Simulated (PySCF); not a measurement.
This PySCF input asks for the NMR shieldings of SMILES B[AsH]CC, C2H8AsB; the geometry comes from GFN2-xTB.

```python
import basis_set_exchange as bse
import numpy as np
from pyscf import gto, dft
from pyscf.prop import nmr

atoms = """
B     2.442503   -0.287650    0.454950
As    0.815922    0.689259    0.997089
C    -0.550733   -0.429149    0.049003
C    -1.916552    0.242213    0.002663
H     3.444378    0.270427    0.219308
H     2.462475   -1.459973    0.472100
H     0.908840    1.761002   -0.058396
H    -0.619475   -1.377601    0.589835
H    -0.210279   -0.655555   -0.964601
H    -2.642800   -0.386205   -0.512644
H    -1.853683    1.195652   -0.522331
H    -2.279399    0.436895    1.011715
"""
names = dict.fromkeys(["B", "As", "C", "H"], "pcSseg-1")
basis = {el: gto.basis.parse(bse.get_basis(n, elements=[el], fmt="nwchem")) for el, n in names.items()}
mol = gto.M(atom=atoms, basis=basis, charge=0, verbose=0)
mf = dft.RKS(mol, xc="PBE0")
mf.grids.level = 2
mf.grids.alignment = dft.numint.BLKSIZE   # the property module wants whole blocks of grid points
mf.conv_tol = 1e-9
mf.kernel()

calc = nmr.RKS(mf)   # GIAO
C = mf.mo_coeff
Co = C[:, mf.mo_occ > 0]
resp = mf.gen_response(singlet=True, hermi=2)
def vind(x):   # induced exchange potential for any number of trial vectors
    d = np.einsum("pi,xij,qj->xpq", C, 2 * x.reshape(-1, C.shape[1], Co.shape[1]), Co, optimize=True)
    return np.einsum("xpq,pi,qj->xij", resp(d - d.transpose(0, 2, 1)), C, Co, optimize=True).ravel()
mo1, _ = nmr.rhf.solve_mo1(calc, with_cphf=vind)
sigma = calc.kernel(mo1)
for i, s in enumerate(sigma):   # ppm
    print("%2d %-2s %9.2f" % (i, mol.atom_pure_symbol(i), np.trace(s) / 3))
```

**Question.** What are the results?

**Answer.** 
```
 0 B      -6.83
 1 As   1518.14
 2 C     168.31
 3 C     169.10
 4 H      21.64
 5 H      21.76
 6 H      27.73
 7 H      29.84
 8 H      29.24
 9 H      30.15
10 H      30.67
11 H      30.28
```

These numbers come from an equivalent density-fitted implementation of the same equations, which agrees with the script to about 0.01 ppm for H and up to a few tenths of a ppm for heavy atoms, so last digits may differ.

Relativistic effects, spin–orbit coupling among them, are left out; they matter for As and for the light atoms bonded to it.

Size and cost of the density-fitted run: 132 basis functions, 17 s wall time on 1 thread of an Arm Neoverse V1, shared host; peak memory 0.67 GiB.
